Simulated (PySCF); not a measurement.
Predicted microwave data (PySCF, PBE0-D3(BJ)/def2-SVP geometry optimisation, gas phase) for one isomer of CH7ClGeSi:

```
Rotational constants : A = 4153, B = 1226, C = 1002 MHz
Dipole components    : |μa| = 0.08 D, |μb| = 1.34 D, |μc| = 0.71 D
Inertial defect      : -29.50 u·Å²
κ                    : -0.86
```

Problem. Which candidate fits, each taken in the one conformer that was computed?
A. `[SiH3][C@H](Cl)[GeH3]`
B. `[SiH3:1][GeH2:2][CH2:3][Cl:4]` with Si1–Ge2–C3–Cl4 -48°
C. `[Cl:1][CH2:2][SiH2:3][GeH3:4]` with Cl1–C2–Si3–Ge4 -53°

Solution. C. It is ClC[SiH2][GeH3], an asymmetric top, point group C1. The candidates at the same level (rigid rotor, commonest isotopes):

| SMILES | A (MHz) | B (MHz) | C (MHz) | μa (D) | μb (D) | μc (D) | Δ (u·Å²) | point group | rotor |
| --- | --- | --- | --- | --- | --- | --- | --- | --- | --- |
| [SiH3][C@H](Cl)[GeH3] | 3013 | 1678 | 1138 | 0.64 | 0.94 | 0.75 | -24.92 | C1 | asymmetric top |
| [SiH3][GeH2][CH2]Cl | 3230 | 1694 | 1187 | 0.46 | 1.22 | 0.72 | -29.29 | C1 | asymmetric top |
| ClC[SiH2][GeH3] | 4153 | 1226 | 1002 | 0.08 | 1.34 | 0.71 | -29.50 | C1 | asymmetric top |

`[SiH3][GeH2][CH2]Cl` has B 38 % too high; `[SiH3][C@H](Cl)[GeH3]` has B 37 % too high. No structure here is proved a minimum.

Time and hardware: 3 timed runs behind this (PBE0-D3(BJ)/def2-SVP geometry optimisation; inputs of 11 atoms) took 50 s of wall time each, on one thread of AMD EPYC or Arm Neoverse V1 (where recorded). Some hosts were shared with other jobs.
